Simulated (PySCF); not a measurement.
Isomers of C4H9FOSi. Theory: PySCF 2.14.0, density-fitted response routines, TDDFT B3LYP/def2-SVPD, vertical, gas phase, core orbitals frozen in the response. Geometries: PBE0-D3(BJ)/def2-SVP; one conformer of each isolated species. Triplets are in the Tamm–Dancoff approximation.

A. `F[SiH]1CCOCC1`
B. `[C@H]1(F)[Si@@H](CC1)OC`
C. `C[C@@H]1C[C@@H](F)[SiH2]O1`

Lowest singlet levels (six at most, fewer where fewer were computed) with oscillator strengths:

1. 6.64 eV (f 0.009); 7.13 eV (f 0.023); 7.18 eV (f 0.019); 7.50 eV (f 0.007); 7.63 eV (f 0.011); 7.86 eV (f 0.011); T1 6.37 eV
2. 6.66 eV (f 0.017); 6.97 eV (f 0.007); 7.08 eV (f 0.052); 7.21 eV (f 0.006); 7.37 eV (f 0.004); 7.53 eV (f 0.030); T1 6.31 eV
3. 6.64 eV (f 0.006); 7.07 eV (f 0.001); 7.30 eV (f 0.000); 7.35 eV (f 0.008); 7.53 eV (f 0.026); 7.65 eV (f 0.015); T1 6.52 eV

Question: Match each spectrum to its molecule.

Answer: 1 = C, 2 = B, 3 = A.
- A: S1 at 6.64 eV, HOMO→LUMO (98%); Löwdin shares by element: HOMO oxygen 54%, carbon 24% or more (atoms not listed hold the other 22%); LUMO silicon 24%, carbon 17% or more, fluorine 9% (atoms not listed hold the other 51%); HOMO -7.37 and LUMO 0.19 eV; point group Cs, 1 of its 6 listed states under f = 0.0005.
- B: S1 at 6.66 eV, HOMO→LUMO (91%); Löwdin shares by element: HOMO carbon 21% or more, oxygen 18%, silicon 15%, fluorine 15% (atoms not listed hold the other 31%); LUMO silicon 22%, carbon 15% or more, oxygen 9%, hydrogen 8% or more (atoms not listed hold the other 46%); HOMO -7.50 and LUMO 0.10 eV.
- C: S1 at 6.64 eV, HOMO→LUMO (97%); Löwdin shares by element: HOMO oxygen 44%, carbon 12% or more, silicon 10%, hydrogen 8% or more (atoms not listed hold the other 27%); LUMO silicon 36%, hydrogen 24% or more, oxygen 12% (atoms not listed hold the other 28%); HOMO -7.74 and LUMO -0.03 eV.
A and B have S1 within 0.03 eV of each other; their strongest listed levels stand at 7.53 eV (f 0.026) and 7.08 eV (f 0.052).
A and C have S1 within 0.01 eV of each other; their strongest listed levels stand at 7.53 eV (f 0.026) and 7.13 eV (f 0.023).
B and C have S1 within 0.02 eV of each other; their strongest listed levels stand at 7.08 eV (f 0.052) and 7.13 eV (f 0.023).

Timing: 3 timed runs behind this (TDDFT B3LYP/def2-SVPD; inputs of 16 atoms) took 2.5 to 8.2 min of wall time each, on one thread of Arm Neoverse N1 or Arm Neoverse V2. The hosts were shared, so the times are rough.
